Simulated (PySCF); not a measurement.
Ge(H)(F)2(OMe) (CH4F2GeO), SMILES [O](C)[GeH]([F])[F]. Heavy atoms are numbered as in [GeH:1]([F:2])([F:3])[O:4][CH3:5]. Hydrogens are named by the atom that carries them.

The structure is a stationary point at B3LYP-D3(BJ)/def2-SVP. The structure was generated by enumeration, and PubChem lists no compound with its InChIKey, so it may never have been made. The values are those of a single conformer.

Computed with PySCF with ωB97X/def2-TZVP.

ESP charges are fitted to the potential on shells at 1.4 to 2.0 van der Waals radii. Atomic charges (e), one atom of each kind:

| atom | ESP fit | meta-Löwdin | Löwdin |
|---|---|---|---|
| Ge1 (GeH) | 0.81 | 1.43 | 0.38 |
| F2 | -0.30 | -0.51 | -0.14 |
| O4 | -0.36 | -0.60 | -0.04 |
| C5 (CH3) | -0.26 | -0.11 | -0.36 |
| H on Ge1 | -0.01 | -0.06 | -0.04 |
| H on C5 | 0.14 | 0.11 | 0.11 |
